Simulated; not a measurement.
Basis sets compared for In(PH3)Me3 (C3H12InP). Total charge 0; singlet. Geometry PBE-D4/def2-SVP. The program on 4 threads of Arm Neoverse V1 on a shared host; times are rough, and most runs start from earlier orbitals.

```xyz
17

C     2.095    1.059   -0.158
C     0.383   -2.286    0.411
C    -1.130    0.892    1.855
In    0.357   -0.089    0.559
P    -1.191    0.293   -1.872
H    -0.705   -0.137   -3.151
H    -1.569    1.610   -2.296
H    -2.497   -0.284   -2.010
H     2.882    1.063    0.624
H     1.824    2.112   -0.371
H     2.528    0.606   -1.073
H     0.930   -2.707    1.280
H     0.897   -2.623   -0.510
H    -0.644   -2.702    0.424
H    -2.096    0.349    1.843
H    -1.303    1.942    1.546
H    -0.759    0.903    2.900
```

In the def2 sets In takes a core potential; there is no spin–orbit coupling. Another isomer (singlet) lies 0.58 eV lower at PBE0-D4/def2-TZVP; other spin states weren't run for this one.

Binding counts from free atoms (C triplet, In doublet, P quartet, H doublet) in the same basis, without a counterpoise term.

```csv
level,functions,energy (Eh),HOMO (eV),LUMO (eV),binding per atom (eV),wall time
PBE-D4/def2-SVP,146,-652.4566,-5.37,-0.60,3.39,1.6 s
PBE0-D4/def2-SVP,146,-652.5207,-6.55,0.28,3.37,2.5 s
```

(1) Estimate the rows for PBE-D4/def2-TZVP (with forces), PBE0-D4/def2-TZVP.

Results:

(1) 
```json
{"level": "PBE-D4/def2-TZVP (with forces)", "functions": "252", "energy (Eh)": "-652.7233", "HOMO (eV)": "-5.52", "LUMO (eV)": "-0.99", "binding per atom (eV)": "3.39", "wall time": "4.1 s"}
{"level": "PBE0-D4/def2-TZVP", "functions": "252", "energy (Eh)": "-652.7790", "HOMO (eV)": "-6.64", "LUMO (eV)": "-0.10", "binding per atom (eV)": "3.36", "wall time": "7 s"}
```
